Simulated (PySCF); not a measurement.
Gas-phase reaction: InCl₃.NH₃ = InHCl₂ + NH₂ + Cl

Computed with PySCF and rigid-rotor harmonic-oscillator thermochemistry at 1 bar. † marks an energy on the PBE0/def2-TZVP geometry and frequencies; other levels use their own. MP2 freezes the core. Open shells (unrestricted): NH₂ (multiplicity 2), Cl (multiplicity 2, electronic degeneracy 6); the rest are closed-shell singlets. Spin-orbit splitting is ignored; it lowers the true energy and changes the entropy of Cl. In: scalar-relativistic def2 core potential, no spin-orbit coupling. Adducts (InCl₃.NH₃) have no counterpoise correction, and HF, PBE, BLYP, B3LYP and PBE0 lack dispersion. InCl₃.NH₃, InHCl₂: computed as isolated molecules; such fragments, hydroxides, amides, oligomers or adducts are transient or little studied in the gas. MP2 isn't extrapolated to the basis-set limit; its ΔH°(298 K) is 663.1 kJ in def2-SVP and 673.8 kJ in def2-TZVPP. The harmonic model lacks anharmonicity and excited electronic states, which grow with temperature; levels with a mode under 35 cm⁻¹ are left out. Soft modes under 120 cm⁻¹ make the harmonic entropy rough for InCl₃.NH₃, InHCl₂.

```
level              ΔE electronic, kJ  ΔH°(298 K), kJ  ΔS°(298 K), J/K  ΔG°(600 K), kJ
-----------------  -----------------  --------------  ---------------  --------------
BLYP/def2-TZVP†                  616             583              268             422
M06-2X/def2-TZVP†                700             667              268             506
MP2/def2-TZVPP†                  707             674              268             513
PBE/def2-SVP                     688             655              269             494
PBE/def2-TZVP†                   664             631              268             470
PBE0/def2-QZVP†                  661             628              268             467
PBE0/def2-SVP†                   683             649              268             489
PBE0/def2-TZVP                   663             629              268             469
r2SCAN/def2-TZVP†                665             632              268             471
```
ΔH° is lowest at BLYP/def2-TZVP† and highest at MP2/def2-TZVPP†. No reference value is set beside these.
